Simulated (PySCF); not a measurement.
Compound: C4H6FO2Si (doublet state).
Structure used (GFN2-xTB), in Å, numbered top down from 1:
```
atom  x, y, z in Å
O1     2.2405    1.2647    1.2199
C2     2.4384    0.9788    0.0885
C3     1.8422   -0.0218   -0.8525
C4     0.9988   -1.0240   -0.1395
F5     1.6437   -2.1667    0.2031
C6    -0.2609   -0.8599    0.2678
O7    -0.9453    0.2538   -0.0326
Si8   -2.4859    0.6968    0.2896
H9     1.2357    0.5555   -1.5541
H10    2.6489   -0.5131   -1.3993
H11   -0.7628   -1.6356    0.8304
H12   -3.4121   -0.2159   -0.3846
H13   -2.7451    0.6581    1.7281
H14   -2.4369    2.0286   -0.2869
```

The hyperfine couplings belong to this conformer and change with its torsions.

The species is `O=[C]C/C(F)=C\O[SiH3]` [radical].

Level of theory: UKS B3LYP, pcH-1 on C F H O Si, non-relativistic, mean-field spin-orbit, GIAO (PySCF). The structure is a single GFN2-xTB conformer in the gas phase; no vibrational or solvent corrections. The geometry wasn't refined by DFT: couplings that depend on bond lengths, twists or pyramidal angles can differ widely from those at the functional's own minimum. No stability test was run, so a lower SCF solution isn't excluded.

Q: What is the g tensor, term by term?

A: 
```csv
Δg (ppt),1,2,3
relativistic mass correction,-0.23,-0.23,-0.23
gauge correction,0.04,0.02,-0.14
orbital Zeeman/spin–orbit,-7.19,-0.11,2.54
total,-7.37,-0.31,2.18
```

So g = 1.99495, 2.00201, 2.00450 and g_iso = 2.00048; the tensor is rhombic: the two nearest values differ by 26 % of g3 − g1. Axes: g1 points within 13° of the O1–C2 bond.

Q: At 9.402 GHz, how far is the centre of the isotropic spectrum from where a free electron (g = 2.002319) resonates?

A: B = hν/(g μB) with μB/h = 13.99624 MHz/mT gives 335.49 mT for the free electron and 335.79 mT at g_iso, 0.31 mT higher.

Q: What effective moment and Curie constant follow for a powder?

A: With the mean of g² = 4.0019 and S(S+1) = 0.75: μ_eff = √(⟨g²⟩S(S+1)) = 1.732 μB and χT = 0.12505·⟨g²⟩·S(S+1) = 0.375 cm³ K/mol (cgs; spin-Hamiltonian part alone).

Q: How much does each term add to the isotropic shift?

A: The orbital-Zeeman/spin–orbit term -1.59, the mass correction -0.23 and the gauge correction -0.03 ppt, for a total of -1.84 ppt. The orbital-Zeeman/spin–orbit term is the largest in size. The mass correction is the same along every axis, so the anisotropy comes from the other two: their spans along these axes are 0.18 (gauge) and 9.73 ppt (orbital Zeeman/spin–orbit).

Q: In a frozen sample, at which fields do the three g values resonate at 9.5, 34, 94 and 263 GHz (hyperfine left aside), and which band first spreads them over more than twice a line width of 0.3 mT?

A: 
```
band    GHz  B(g3) mT  B(g2) mT  B(g1) mT  spread mT
   X    9.5    338.62    339.04    340.24       1.62
   Q   34.0   1211.89   1213.39   1217.69       5.80
   W   94.0   3350.51   3354.68   3366.55      16.04
   J  263.0   9374.30   9385.97   9419.18      44.88
```

The spread grows in proportion to the frequency. X band is the first where it exceeds 0.6 mT.

The Mulliken spin populations are largest on C2 (+0.65) and O1 (+0.23).

The HOMO–LUMO gaps are 4.34 eV among the α and 4.82 eV among the β orbitals.

Time and hardware: the PySCF run behind this (14 atoms in its input) took 68 s on one thread of Arm Neoverse V2, with a peak memory of 1 GiB. The host was shared, so the time is rough.
